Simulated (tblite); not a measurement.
Species: C₅H₁₀GeSSe.
Numbering: `[S:1]=[C:2]([CH2:3][CH:4]1[CH2:5][CH2:6]1)[Se:7][GeH3:8]` (hydrogens: H9, H10 on C3; H11 on C4; H12, H13 on C5; H14, H15 on C6; H16, H17, H18 on Ge8)

Computed with GFN2-xTB (tblite), gas phase: L-BFGS steps from a force-field or distance-geometry start until the largest atomic force falls under 0.01 eV/Å.

Geometry at step 3:
```
atom  x, y, z in Å
S1      0.7510    1.8059   -1.7728
C2      0.9497    0.3362   -1.3337
C3     -0.2107   -0.5832   -0.9961
C4     -0.9243   -0.1419    0.2766
C5     -2.1109    0.7634    0.1676
C6     -2.3037   -0.6845    0.4805
Se7     2.7679   -0.4076   -1.2882
Ge8     2.9986    0.1229    0.9856
H9      0.1372   -1.6157   -0.8978
H10    -0.9116   -0.5347   -1.8466
H11    -0.3177   -0.0439    1.1779
H12    -2.2806    1.4477    0.9813
H13    -2.3989    1.0715   -0.8232
H14    -2.5850   -0.9177    1.4911
H15    -2.7066   -1.2878   -0.3173
H16     4.4480   -0.0736    1.3892
H17     2.1153   -0.8112    1.8055
H18     2.5735    1.5606    1.2288
```

Task: What forces act on the atoms?

Result: 
```
atom  Fx (eV/Å)  Fy (eV/Å)  Fz (eV/Å)
  S1     -0.506      3.063     -0.828
  C2     -0.284     -2.867      0.788
  C3      0.451      0.285     -0.060
  C4      0.113     -0.141     -0.222
  C5      0.076     -0.075      0.029
  C6     -0.026      0.049     -0.025
 Se7      0.243     -0.257      0.363
 Ge8     -0.012     -0.081     -0.049
  H9      0.062      0.015      0.052
 H10      0.133     -0.016      0.315
 H11      0.125     -0.031     -0.335
 H12     -0.029      0.273     -0.202
 H13     -0.010      0.325      0.089
 H14     -0.188     -0.319     -0.017
 H15     -0.103     -0.217      0.255
 H16     -0.252      0.023     -0.081
 H17      0.163      0.172     -0.054
 H18      0.044     -0.202     -0.017
```

The largest, 3.21 eV/Å, acts on S1; the rms over all components is 0.621 eV/Å. The forces sum to zero within rounding, as they must for an isolated molecule in no field.

Task: Give the force on S1 in Eh/bohr and in nN.

Result: 3.213 eV/Å ÷ 51.422 = 0.06248 Eh/bohr, and 3.213 eV/Å × 1.602 = 5.15 nN.

Task: How far is this geometry from the end of the optimisation?

Result: 0.570 eV above it, and 1.235 Å rms away after alignment. The bonds farthest from their final lengths, with half the difference of the two atoms' forces along the bond (positive lengthens):

```
   bond  now (Å)  final (Å)  force along bond (eV/Å)
  S1=C2    1.547      1.631                    +3.06
 C2–Se7    1.965      1.895                    -0.26
  C2–C3    1.518      1.493                    -1.33
Ge8–H18    1.519      1.495                    -0.06
Ge8–H16    1.517      1.495                    -0.13
Ge8–H17    1.525      1.506                    -0.13
```

The angle farthest from its final value is H14–C6–H15, 118.5° against 113.7°.

Of the 6 listed bonds off by 0.010 Å or more, this force points towards the final length in 6.

The cost below is that of the whole relaxation. Hardware: an Arm Neoverse N1 with one thread, no GPU, shared host with 64 logical CPUs at a one-minute load of 60. Cost: 3.3 s.
